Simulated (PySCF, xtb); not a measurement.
C₂H₇SbTe, SMILES [CH3][Sb]([CH3])[TeH].

GFN2-xTB in xtb 6.7.1 at its own geometry gives an orbital gap of 3.83 eV and a dipole moment of 2.60 D.

The structure is a stationary point at PBE0-D3(BJ)/def2-SVP. The structure was generated by enumeration; whether it is a known compound was not checked. The def2 effective core potentials stand for the cores of Sb, Te; spin–orbit coupling is left out.

**Question.** What does HF/def2-TZVP run with PySCF give? (The exact figures need the calculation; the answer reports its results.)

**Answer.** gap 9.91 eV (levels -8.43 and 1.48 eV), dipole 1.92 D.
